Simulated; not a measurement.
An input meant for the cluster GeC3 (charge 0, singlet).

```yaml
crystal:
  periodic: [false, false, false]
  atoms:
    - {symbol: Ge, position_ang: [-1.188980, 1.133083, -0.296056]}
    - {symbol: C, position_ang: [0.983077, -0.933269, 0.240371]}
    - {symbol: C, position_ang: [-0.267243, -0.596663, -0.386799]}
    - {symbol: C, position_ang: [0.473146, 0.396850, 0.442484]}
basis:
  gaussian: {orbitals: "6-31G*"}
total_charge: 1
magnetization: {spin_polarized: true, initial_magnetization: 7}
hamiltonian: {xc: {name: RPBE}, dispersion: d4}
```

```sh
$ dft run in.yaml --threads 4 --pin off --events-out ev --progress --plain --max-ram 3916MiB
```

It prints (some lines left out):

```
Functional definition: RPBE
832 factors; their error is unknown
mean field evaluation 1: about -59572.2491 eV, gradient 5.4e1 eV
mean field evaluation 2: about -59388.2925 eV, gradient 1.6e2 eV
mean field evaluation 4: about -59590.7656 eV, gradient 1.6e1 eV
mean field evaluation 8: about -59592.1570 eV, gradient 8.8e-1 eV
mean field evaluation 16: about -59592.1108 eV, gradient 3.4e-2 eV
mean field evaluation 32: about -59592.1109 eV, gradient 5.3e-5 eV
mean field evaluation 64: about -59590.7309 eV, gradient 2.9e0 eV
mean field evaluation 96: about -59591.3358 eV, gradient 8.7e0 eV
mean field -59592.11085787 eV, -2189.9696810431 hartree, gradient 9.7e-6 eV, S^2 15.756628; 8 other end points of the search recorded, 0 dependent functions left out
reference -59592.11089364 eV, -2189.9696823579 hartree; 28, 21 occupied and 52, 59 virtual orbitals, 832 factors
Total energy: -59592.47639607 eV, -2189.9831143241 hartree
```

(1) Something in this input is off. What?

Results:

(1) The spin is set far too high (7 unpaired electrons typed, 0 in the singlet as meant). The run converged. The result belongs to that input, not to the species as meant.

Run time: the calculation behind this (4 atoms in its input) needed 4.5 s on 4 threads of Arm Neoverse V1. The host was shared, so the time is rough. The program was a development build.
